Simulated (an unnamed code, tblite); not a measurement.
MCp2(CN)2 with several metals: vertical triplet (eV) at several levels, gas phase, relaxed structures; the unnamed code, xTB through tblite. Core potentials for Hf, Zr in the def2 sets, no spin–orbit coupling. xTB has no spin-polarisation term. Names give formal oxidation states. The structures are stationary points that may keep the symmetry of their start.

```tsv
species	state	geometry	GFN1-xTB	GFN2-xTB	PBE-D4/def2-TZVP	PBE0-D4/def2-TZVP
HfCp2(CN)2 (C12H10HfN2)	singlet	PBE-D4/def2-SVP	2.43	2.19	3.15	3.51
ZrCp2(CN)2 (C12H10N2Zr)	singlet	PBE-D4/def2-SVP	2.14	2.28	3.02	3.33
TiCp2(CN)2 (C12H10N2Ti)	singlet	PBE-D4/def2-SVP	1.51	1.62	2.29	2.36
```

Estimate the column for r2SCAN-D4/def2-TZVP.

HfCp2(CN)2 (C12H10HfN2) 3.25; ZrCp2(CN)2 (C12H10N2Zr) 3.10; TiCp2(CN)2 (C12H10N2Ti) 2.28.

Over the 3 species that have every level, the mean is 2.02 at GFN1-xTB, 2.03 at GFN2-xTB, 2.82 at PBE-D4/def2-TZVP, 2.88 at r2SCAN-D4/def2-TZVP, 3.07 at PBE0-D4/def2-TZVP.

The unnamed code was a development build.
